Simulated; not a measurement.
Calculated with an electronic-structure code (gas phase, PBE0-D4/def2-TZVP geometries, no zero-point term in ΔE). CCSD(T)/CBS adds triple-zeta CCSD(T) − MP2 to the extrapolated MP2 energy (def2 sets, frozen cores). This one scheme is used for every species. Functionals use def2-TZVPP. B3LYP here is the variant with VWN-RPA as its local correlation; programs differ in this. Each species was taken in one conformer, which may not be the lowest. Close contacts that the SMILES don't draw, and that count in the energies: S···B 2.13 Å in `CB[SiH](O)S`.

`CB[SiH](O)S` + NH₃ → `N[SiH](O)S` + `BC`  (cleavage of the Si–B bond)

```csv
level,ΔE (kcal/mol),difference from CCSD(T)/CBS
PBE0-D4,-16.7,5.1
B3LYP-D4,-22.0,-0.2
ωB97X-V,-22.7,-0.9
ωB97M-V,-22.1,-0.3
B2PLYP,-23.5,-1.7
PBE,-13.7,8.1
PBE0,-17.7,4.1
B3LYP,-23.8,-2.0
MP2/def2-TZVPP,-21.0,0.8
CCSD/def2-TZVPP,-24.1,-2.3
CCSD(T)/def2-TZVPP,-21.2,0.6
HF/def2-QZVPP,-39.0,-17.2
SCS-MP2/def2-QZVPP,-24.3,-2.5
HF/CBS(def2),-39.0,-17.2
MP2/CBS(def2),-21.5,0.3
CCSD/CBS(def2),-24.6,-2.8
CCSD(T)/CBS,-21.8,0
```

Largest T1 diagnostic among the species: 0.012.

From PBE to PBE0 (25 % exact exchange), in def2-TZVPP and without D4, ΔE moves by −4.0 kcal/mol. The D4 term adds +1.8 kcal/mol with B3LYP and +1.0 kcal/mol with PBE0; it sums over pairs of atoms, weighted by their polarisabilities, and B3LYP, whose exchange is more repulsive, gets the larger term.

CCSD(T)/CBS has its own doubt, a few kJ/mol and more with outer-core shells, so smaller differences from it don't rank the levels.

Wall times of runs on species here (4 to 12 atoms): PBE0-D4/def2-TZVPP single point (4 runs), 0.46 to 4.2 s each; wB97X-V/def2-TZVPP single point (4 runs), 1.9 to 13 s each; MP2/def2-QZVPP single point (2 runs), 24 to 30 s each; CCSD(T)/def2-TZVPP single point (4 runs), 1.6 s to 3.4 min each. They ran on 2 to 4 threads of AMD EPYC 7R13 or Arm Neoverse V1 (where recorded). Some hosts were shared with other jobs. The program was a development build.
